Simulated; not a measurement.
Computed order of ionisation of moscovium. At each step one electron was removed from each of the four highest sub-shells of the ion before, moves of one valence electron (up to charge 6) and the configuration listed by NIST were tried, and the lowest configuration was kept. All-electron calculation, Dirac Kohn-Sham, BLYP, spin-unpolarised, spherical densities, finite nucleus; Fermi nuclear charge, rms radius of each element as measured or else 0.836 A^(1/3) + 0.57 fm. Program: a radial shooting solver on a logarithmic mesh with Libxc functionals. Sub-shells are occupied by j as written (lower j first in brackets).

species                  lowest configuration found  margin to the next tried (eV)  IE (eV)
Mc14+                  [Rn] 5f14 6d(3/2: 1, 5/2: 0)                         59.011   238.99
Mc15+                                     [Rn] 5f14                         59.953   319.37
Mc16+                  [Hg] 5f14 6p(1/2: 2, 3/2: 3)                         52.871   341.19
Mc17+                  [Hg] 5f14 6p(1/2: 2, 3/2: 2)                         55.927   363.28
Mc18+                  [Hg] 5f14 6p(1/2: 2, 3/2: 1)                         59.089   385.63
Mc19+                  [Hg] 5f14 6p(1/2: 2, 3/2: 0)                         62.345   473.94
Mc20+    [Hg] 5f(5/2: 6, 7/2: 7) 6p(1/2: 2, 3/2: 0)                          8.647   507.44
Mc21+    [Hg] 5f(5/2: 6, 7/2: 6) 6p(1/2: 2, 3/2: 0)                          4.159   541.06
Mc22+    [Hg] 5f(5/2: 6, 7/2: 6) 6p(1/2: 1, 3/2: 0)                          0.481   568.17
Mc23+                       [Hg] 5f(5/2: 6, 7/2: 6)                          3.275   601.69
Mc24+                       [Hg] 5f(5/2: 6, 7/2: 5)                          9.480   637.24
Mc25+                       [Hg] 5f(5/2: 6, 7/2: 4)                          9.711   673.35
Mc26+                       [Hg] 5f(5/2: 6, 7/2: 3)                          9.945   710.01
Mc27+                       [Hg] 5f(5/2: 6, 7/2: 2)                         10.181   747.21

Spin polarisation and multiplet splitting are left out, so open shells lie too high by an amount that depends on their filling.

Cost: 15 timed runs behind this took 0.13 to 0.15 s of wall time each (median 0.14 s), on one thread (processor not recorded).
